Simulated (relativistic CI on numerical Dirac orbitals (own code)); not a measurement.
Method of calculation: Dirac-Coulomb-Breit CI, KLI orbitals optimised for each configuration, QED by a radiative potential, unscaled Slater integrals (own radial code, finite nucleus).

The strongest absorption lines from the ground level of an ion, among the configurations computed and to levels below about 591 eV (vacuum wavelength in nm, gf): 2.1317 (0.016), 2.1410 (0.015), 2.1814 (0.016), 2.1866 (10), 2.2820 (6.4), 2.3114 (0.027), 2.3596 (0.035), 2.3744 (0.91).

Problem. Which ion is it?
A. Ds LV
B. Mc LXII
C. Db L
D. Mc LX

Solution. D. Mc LX has 56 electrons and the ground level 4s²4p⁶4d¹⁰4f¹⁰ ⁵I8; the strongest line goes to 4s²4p⁶4d⁹4f¹¹ ⁵H°7. The pattern of lines fixes the number of electrons, and along that sequence the line energies rise steadily with the charge (about as its square where n changes within one kind of shell, about linearly where n is kept but much faster in heavy ions where fine structure, which grows about as Z⁴, sets the gap, and irregularly where shells cross), which fixes Z. Configurations outside the model, such as inner-shell arrays, can give stronger lines. At this charge energies of transitions that change n are usually good to better than 1 %, and those within a shell (Δn = 0) to a few per cent.

LS names give the leading component of a level, which can be under half, so a name can repeat, a term be missing and a line seem to break the LS rules.

Timing: the calculation behind this took 2 s (wall time) on one thread (processor not recorded).
